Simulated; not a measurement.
Basis sets compared for InH2(NMe2) (C2H8InN). Total charge 0; singlet. Geometry B3LYP-D4/def2-SVP. The program on 4 threads of Arm Neoverse V2 on a shared host; times are rough, and most runs start from earlier orbitals.

```xyz
12

In   -0.877   -0.079    1.872
H    -1.840    1.301    2.247
H    -0.502   -1.511    2.756
N    -0.013   -0.004    0.013
C     0.842   -1.045   -0.511
C    -0.181    1.104   -0.900
H     0.450   -1.465   -1.462
H     0.939   -1.878    0.203
H     1.866   -0.674   -0.731
H    -0.847    1.872   -0.476
H     0.785    1.597   -1.142
H    -0.620    0.782   -1.869
```

In the def2 sets In takes a core potential; there is no spin–orbit coupling.

Binding counts from free atoms (In doublet, H doublet, N quartet, C triplet) in the same basis, without a counterpoise term.

```tsv
level	functions	energy (Eh)	HOMO (eV)	LUMO (eV)	binding per atom (eV)	wall time
PBE-D4/def2-SVP	108	-325.5904	-4.71	-1.82	3.45	1.1 s
PBE-D4/def2-TZVP	191	-325.7511	-4.79	-1.91	3.43	1.8 s
r2SCAN-D4/def2-TZVP (with forces)	191	-325.9154	-4.94	-1.66	3.37	4.3 s
PBE0-D4/def2-SVP	108	-325.6106	-5.83	-1.15	3.40	1.2 s
PBE0-D4/def2-TZVP	191	-325.7667	-5.89	-1.25	3.38	2.5 s
```

Q: Estimate the rows for PBE-D4/def2-TZVPD, r2SCAN-D4/def2-TZVPD, PBE0-D4/def2-TZVPD.

A: 
| level | functions | energy (Eh) | HOMO (eV) | LUMO (eV) | binding per atom (eV) | wall time |
| --- | --- | --- | --- | --- | --- | --- |
| PBE-D4/def2-TZVPD | 239 | -325.7520 | -4.81 | -1.94 | 3.43 | 2.8 s |
| r2SCAN-D4/def2-TZVPD | 239 | -325.9162 | -4.95 | -1.67 | 3.37 | 5.5 s |
| PBE0-D4/def2-TZVPD | 239 | -325.7674 | -5.91 | -1.27 | 3.38 | 3.5 s |
